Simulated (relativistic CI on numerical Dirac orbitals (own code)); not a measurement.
**Radial parameters of Fm66+**

Method of calculation: Dirac-Coulomb-Breit CI, KLI orbitals optimised for each configuration, model QED, unscaled Slater integrals (own radial code, finite nucleus).

Slater integrals F^k, G^k are unscaled and averaged over j, outside the closed core [Ar] 3d10; ζ comes from projecting the Hamiltonian with its Breit term on Σ l·s of the shell.

- 4s2 4p4: F^2(4p,4p) = 373950, ζ(4p) = 2.628e+06 cm⁻¹; <r>(4p) = 0.2666, <r^2>(4p) = 0.08095 (bohr units).
- 4s2 4p3 4d: F^2(4p,4p) = 373910, ζ(4p) = 2.6302e+06, F^2(4p,4d) = 370450, G^1(4p,4d) = 452050, G^3(4p,4d) = 290660, ζ(4d) = 307720 cm⁻¹; <r>(4p) = 0.2666, <r^2>(4p) = 0.08096, <r>(4d) = 0.2656, <r^2>(4d) = 0.08087 (bohr units).
- 4s 4p5: G^1(4s,4p) = 487800, ζ(4p) = 2.6265e+06 cm⁻¹; <r>(4s) = 0.2542, <r^2>(4s) = 0.07301, <r>(4p) = 0.2666, <r^2>(4p) = 0.08096 (bohr units).

Averages of the first 10 configurations, taken without configuration mixing, which lowers the lowest level and can move excited configurations by several eV; other configurations of the list can lie among them:

```
Configuration  Parity  States  Average energy above the lowest level (eV)
      4s2 4p4    even      15                                       329.7
   4s2 4p3 4d     odd     200                                       807.6
       4s 4p5     odd      12                                       847.0
          4p6    even       1                                      1381.2
   4s2 4p3 4f    even     280                                      1147.8
    4s 4p4 4d    even     300                                      1317.6
    4s 4p4 4f     odd     420                                      1658.1
4s2 4p2 4d 4f     odd    2100                                      1627.0
   4s 4p3 4d2     odd    1800                                      1793.1
       4p5 4d     odd      60                                      1844.5
```

Timing: the run behind this took 3.9 s on one thread of Arm Neoverse N1. The host was shared with other jobs, which can slow a run.
